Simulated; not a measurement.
Question: Coulomb parameter of the 5d shell of the tantalum ion Ta+ in the model configuration [Xe] 4f14 5d1 6s1 6p2, as a second difference U = [E(n + 1) + E(n - 1) - 2 E(n)] / (1)^2 with all orbitals relaxed. "Bare": the charge of the atom changes with n. "Screened": the 6p shell takes up the change at fixed total charge, which measures U(5d,5d) + U(6p,6p) - 2 U(5d,6p). All-electron calculation, scalar-relativistic Kohn-Sham, r2SCAN, spin-unpolarised, spherical densities, finite nucleus; meta-GGA in the generalised Kohn-Sham scheme; Fermi nuclear charge, rms radius 5.3507 fm. Program: a radial shooting solver on a logarithmic mesh with Libxc functionals. Estimate both.

Answer: U(bare) = 9.640 eV, U(screened by 6p) = 1.684 eV, against the Slater integral F0(5d,5d) = 13.118 eV with frozen orbitals.

Run times: 5 timed runs behind this took 0.11 to 0.12 s of wall time each (median 0.12 s), on one thread (processor not recorded).
